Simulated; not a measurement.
TaCp(OMe)4 (C9H17O4Ta), relaxed as a singlet with RKS PBE0-D4/def2-SVP, starting from the GFN1-xTB geometry. Force threshold 0.03 eV/Å.

In the def2 sets Ta takes a core potential; there is no spin–orbit coupling.

Start:

```xyz
31

Ta   -0.0402    0.0126    0.1563
C    -0.5742   -0.5565   -2.1708
C     0.6207   -1.2457   -1.8841
C     1.6354   -0.2924   -1.6813
C     1.0709    0.9867   -1.8420
C    -0.2953    0.8253   -2.1455
H    -1.5263   -1.0083   -2.4171
H     0.7431   -2.3206   -1.8607
H     2.6755   -0.5057   -1.4733
H     1.6019    1.9278   -1.7884
H    -0.9949    1.6194   -2.3716
O    -1.8389    0.5409    0.2443
C    -2.6211    1.6731    0.3949
H    -3.3465    1.5538    1.2164
H    -3.1903    1.8876   -0.5254
H    -1.9911    2.5532    0.6200
O     0.3421    1.7506    0.7533
C     1.3636    2.4802    1.3369
H     0.9963    3.0757    2.1882
H     1.8179    3.1766    0.6119
H     2.1584    1.8070    1.7070
O     1.5009   -0.4886    1.1037
C     2.1268   -1.6234    1.5905
H     1.4355   -2.4858    1.5717
H     2.4662   -1.4805    2.6293
H     3.0100   -1.8819    0.9815
O    -0.6791   -1.7001    0.5858
C    -1.8624   -2.4181    0.6130
H    -2.7311   -1.7353    0.5753
H    -1.9435   -3.0242    1.5300
H    -1.9301   -3.1033   -0.2500
```

Estimate the energy that the relaxation releases and the steps that it takes.

41.5 kJ/mol, in 10 steps; 2.7 min on 4 threads of Arm Neoverse V2 on a shared host. The force fell under the threshold at step 9, but the optimiser went on. No frequencies were taken in this run, so the end may be a saddle point.

Does the start keep its bonding?

By distances, no bond broke or formed. The bond that changes most is Ta1–O22, from 1.88 to 1.94 Å (atoms count from 1).

Predict the relaxed structure.


```xyz
31

Ta   -0.033    0.024    0.090
C    -0.554   -0.599   -2.252
C     0.640   -1.287   -1.929
C     1.656   -0.326   -1.718
C     1.091    0.959   -1.910
C    -0.275    0.790   -2.244
H    -1.527   -1.054   -2.433
H     0.745   -2.365   -1.812
H     2.681   -0.534   -1.417
H     1.607    1.910   -1.793
H    -0.993    1.589   -2.425
O    -1.890    0.538    0.281
C    -2.637    1.691    0.444
H    -3.504    1.503    1.100
H    -3.023    2.057   -0.528
H    -2.020    2.492    0.891
O     0.290    1.799    0.799
C     1.339    2.495    1.376
H     0.958    3.235    2.103
H     1.924    3.044    0.612
H     2.023    1.802    1.898
O     1.505   -0.420    1.190
C     2.136   -1.592    1.572
H     1.394   -2.389    1.765
H     2.729   -1.427    2.490
H     2.828   -1.956    0.785
O    -0.665   -1.710    0.688
C    -1.854   -2.415    0.611
H    -2.719   -1.732    0.699
H    -1.911   -3.166    1.419
H    -1.944   -2.954   -0.354
```
Bond lengths: 5 × C–C 1.41 to 1.42 Å; 5 × C–Ta 2.47 to 2.50 Å; 4 × C–O 1.38 to 1.39 Å; 4 × O–Ta 1.94 Å; 17 × C–H 1.09 to 1.11 Å.
